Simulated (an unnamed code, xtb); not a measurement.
PBE against PBE0 for C4H5Si (SMILES [C]1=CC=C[SiH2]1), multiplicity 2. Each level is taken at its own relaxed geometries (xtb for GFN2-xTB; the unnamed code for the rest; where no basis is named, def2-TZVP; DFT functionals carry a dispersion term only where D3 is named).

The structure compared is the lowest at PBE0 among those that both levels reach and that pass the checks made (modes over 15 cm⁻¹, clear bonding, no singlet with degenerate open orbitals and, where defined, T1 under 0.022 for singlets or 0.03 for open shells and <S²> within 0.1 of the pure value). Its geometry at PBE0:

```xyz
10

C      0.7118    -1.3519    -0.2322
C     -0.5934    -1.2958    -0.4548
C     -1.1869     0.0475    -0.2040
C     -0.3643     1.0265     0.2084
Si     1.3561     0.3010     0.3278
H     -1.2187    -2.1202    -0.7889
H     -2.2541     0.1887    -0.3615
H     -0.7195     2.0286     0.4121
H      2.3450     0.8963    -0.6064
H      1.9241     0.2793     1.6996
```
Charge 0, spin multiplicity 2.

| quantity | GFN2-xTB | PBE | PBE0 | PBE − PBE0 |
|---|---|---|---|---|
| isomer with the five-membered ring –CH–C–CH2–CH–SiH– (bonds: 3 C–C, 4 C–H, 2 C–Si, 1 H–Si) (Cs) above [C]1=CC=C[SiH2]1 (Cs) (kcal/mol) | - | 12.6 | 14.8 | -2.3 |
| shortest C–C bond (Å) | 1.321 | 1.335 | 1.325 | +0.009 |
| longest C–C bond (Å) | 1.471 | 1.496 | 1.490 | +0.006 |
| mean C–H bond (Å) | 1.080 | 1.094 | 1.086 | +0.008 |
| mean C–Si bond (Å) | 1.888 | 1.876 | 1.866 | +0.011 |
| mean Si–H bond (Å) | 1.460 | 1.494 | 1.485 | +0.010 |
| highest mode (cm⁻¹) | 3090 | 3135 | 3221 | -86 |
| harmonic zero-point energy (kcal/mol) | 41.98 | 42.07 | 43.64 | -1.56 |

A dash: that level gave no like point that passes the checks.

Energy differences are electronic, without zero-point terms. The ab initio and DFT runs are unrestricted. Only some starts were tried; other isomers or loose complexes may lie lower. Modes are matched by rank, not by symmetry. 

PBE0 is itself an approximate functional, so these are differences between two approximations. Differences are taken before rounding.
Like structures have the same bonds, angles within 12° and torsions within 30°; open shells and d-metal species must also agree within 0.045 Å and 12 % in the top mode, and such a diatomic may not be both longer by over 0.015 Å and stiffer by over 3 % at one level, to screen out the grossest mismatches of electronic state.
GFN2-xTB: This xTB method has no spin polarisation; the multiplicity only sets the occupations.
Bonds are judged by distance (1.2 times the sum of covalent radii, 1.32 for bridging hydrogen, 1.5 where pieces are held stiffly; atoms across a flat four-ring of two O, N, S or halogen bridges, and doubly bridged s-block atoms, are not joined).
